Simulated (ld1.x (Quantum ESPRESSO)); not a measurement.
# BLYP TM dataset for Tb, scalar-relativistic all-electron reference.

```json
{"Element": "terbium (Tb)", "Generator": "ld1.x (Quantum ESPRESSO) 7.5", "Type": "norm-conserving Troullier–Martins (Kleinman–Bylander form)", "Functional": "BLYP", "Relativity": "scalar-relativistic", "Frozen core": "[Kr] 4d10", "Valence charge": "19", "Reference configuration": "4f9 5s2 5p6 5d0 6s2 6p0", "Partial waves": "5s (bound): rc 1.75 bohr; 5p (bound): rc 1.65 bohr; 5d (bound, empty): rc 3.35 bohr; 4f (bound): rc 1.40 bohr", "Local potential": "the f channel", "Core correction": "none"}
```

Occupied shells without a wave of their own: 6s. They enter only through the test configuration that unscreens the potential.

**Question.** Estimate the cutoffs (Ry, on a coarse ladder) from which the occupation-weighted sum of valence levels, in a spherical-Bessel basis at the reference potential, stays within 10 and 1 mRy of its value at 400 Ry.

**Answer.** 230 Ry and over 300 Ry.

**Question.** Does the potential have ghost states?

**Answer.** Ghost states, extra bound levels that the all-electron valence spectrum of the same l lacks: s at -469.2 eV, p at -210.8 eV, d at -9.3 eV. A true bound ghost makes a file unfit for plane-wave use.

**Question.** Which valence shell sets the plane-wave cutoff?

**Answer.** 4f: its level needs 230 Ry to come within 1 mRy, against 80 Ry for 6s.

Its largest configuration-test error is -286 meV (4f8 5s2 5p6 5d0 6s0 6p0). 2 of 7 tests not solved or not reliable. Not counted: 4f9 5s2 5p6 5d1 6s1 6p0 (pseudo-atom not self-consistent, printed error -2728 eV); 4f9 5s2 5p6 5d0.5 6s1.5 6p0 (an occupied level unbound or not found, printed error -11.8 eV).

The run behind this needed 6.3 s of wall time on one thread (processor not recorded).
